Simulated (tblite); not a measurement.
Species: C4H9GeP.
Structure used (GFN2-xTB), in Å, numbered top down from 1:
```xyz
15
C4H9GeP angstrom
C      1.8988    1.0852    0.9814
C      1.6188    0.3242    0.0985
C      1.2224   -0.5924   -0.9366
P     -0.6195   -0.9638   -0.9326
C     -0.7937   -1.5082    0.8291
Ge    -1.3833    1.2142   -0.6674
H      2.1816    1.7534    1.7394
H      1.7491   -1.5457   -0.8247
H      1.4664   -0.1778   -1.9197
H     -0.2501   -0.8483    1.5033
H     -0.4084   -2.5229    0.9246
H     -1.8505   -1.5141    1.0907
H     -1.3136    1.8074    0.7121
H     -2.8334    1.3023   -1.0533
H     -0.6890    2.1945   -1.5668
```

Method: GFN2-xTB as coded in tblite; computed harmonic values from a numerical Hessian at the method's own geometry, unscaled. This tight-binding method is rough: wavenumbers can miss measured ones by several per cent, in bad cases by 10 to 20. Modes of hydrogen on germanium can be 10 to 20 % off. One conformer, not necessarily the lowest.

Harmonic wavenumbers (cm⁻¹): 50.9, 82.4, 110.1, 152.6, 172.0, 187.5, 248.3, 287.1, 344.1, 384.5, 403.1, 460.3, 617.2, 632.7, 692.8, 728.8, 764.6, 788.8, 860.1, 872.3, 897.7, 898.5, 1002.8, 1111.2, 1195.4, 1317.1, 1405.0, 1442.9, 1454.9, 1910.4, 2006.3, 2021.6, 2272.1, 2922.3, 2937.7, 2993.0, 2998.0, 3008.3, 3391.7.

A = 2210, B = 1460, C = 1115 MHz; mass 161.965 u (most abundant isotopes); point group C1, symmetry number 1.

What is the zero-point energy?

½Σν̃ = 23014 cm⁻¹ = 275.30 kJ/mol.

What is S at 400 K and 1 bar for an ideal gas of classical rigid rotors and harmonic oscillators?

Translation 178.41, rotation 124.50, vibration 162.00: S = 464.9 J/(mol K).

And Cp and H(400 K) − H(0)?

Cp = 185.56 J/(mol K), of which vibrations give 152.30 (their classical limit is 39 R = 324.3); H(400 K) − H(0) = 46.63 kJ/mol without the zero-point energy, 33.33 from vibrations.

Which modes carry the vibrational entropy at 400 K?

50.9 cm⁻¹: 22.44; 82.4 cm⁻¹: 18.46; 110.1 cm⁻¹: 16.07; 152.6 cm⁻¹: 13.41; 172.0 cm⁻¹: 12.44; 187.5 cm⁻¹: 11.75 J/(mol K); the other 33 give 67.44 together.

What must be added to the electronic energy to get the Gibbs energy at 400 K and 1 bar?

ZPE + [H(400 K) − H(0)] − T·S = 275.30 + 46.63 − 185.96 = 135.97 kJ/mol.

Hindered rotation and anharmonicity are outside this model. Other conformers, if any are populated, would add a mixing term that is left out. The structure is chiral; the term R ln 2 for an equal mix with its mirror image is left out.

Time and hardware: the GFN2-xTB harmonic vibrations run behind this (15 atoms in its input) took 0.34 s (wall time) on one thread of AMD EPYC 9R45. The host was shared, so the time is rough.
